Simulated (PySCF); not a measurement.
# Multinuclear NMR of C7H9N3Si

Geometry (Å), atoms numbered from 1 in this order:
```xyz
20

C     2.942   -0.735   -0.315
C     1.559   -0.167   -0.215
C     0.467   -1.068   -0.139
C    -0.846   -0.680   -0.048
Si   -2.305   -1.865    0.057
C    -1.057    0.711   -0.032
N    -2.192    1.420    0.047
N    -1.784    2.662    0.021
N    -0.495    2.876   -0.068
C     0.028    1.640   -0.106
C     1.351    1.188   -0.199
H     3.684    0.056   -0.403
H     3.022   -1.387   -1.184
H     3.171   -1.330    0.569
H     0.697   -2.125   -0.156
H    -3.013   -1.647    1.319
H    -1.762   -3.227    0.009
H    -3.197   -1.637   -1.079
H    -2.438    3.431    0.065
H     2.164    1.895   -0.256
```

How the numbers were obtained: shieldings: GIAO PBE0/pcSseg-1, GFN2-xTB structure, in PySCF 2.14 (averaged over atoms made equivalent by symmetry, fast rotation or ring inversion, non-relativistic Hamiltonian, no solvent model, one conformer).

Question: What are the 29Si shifts?

Answer: 
```csv
atoms,environment,σ (ppm),δ (ppm)
Si5,"silicon bonded to C, 3 H",423.7,-68.3
```

Shieldings were converted by a linear fit to measured shifts: 29Si: δ = 279.94 − 0.822σ (rms 8.9 ppm, 72 shifts, 25.8 ppm with the 6 outliers that the fit left out vs TMS, solution or neat liquid). Occasional misses reach two or three times the rms, and more in compound classes unlike the fitted ones.

On a 500 MHz spectrometer 29Si resonates near 99.3 MHz, so 1 ppm is 99.3 Hz.

Question: Where does 15N resonate?

Answer: 
```csv
atoms,environment,σ (ppm),δ (ppm)
N9,pyridine-type nitrogen of an azole,-80.7,-73.7
N7,pyridine-type nitrogen of an azole,-80.5,-73.9
N8,pyrrole-type ring nitrogen,-6.0,-142.5
```

Shieldings were converted by a linear fit to measured shifts: 15N: δ = -148.07 − 0.921σ (rms 6.3 ppm, 71 shifts vs CH3NO2, solution or neat liquid). A few per cent of atoms miss by over 2 rms, more outside the fitted compound classes.

On a 400 MHz spectrometer 15N resonates near 40.5 MHz, so 1 ppm is 40.5 Hz.

Timing: the PBE0/pcSseg-1 NMR shielding run behind this (20 atoms in its input) took 2.6 min of wall time on one thread (processor not recorded).
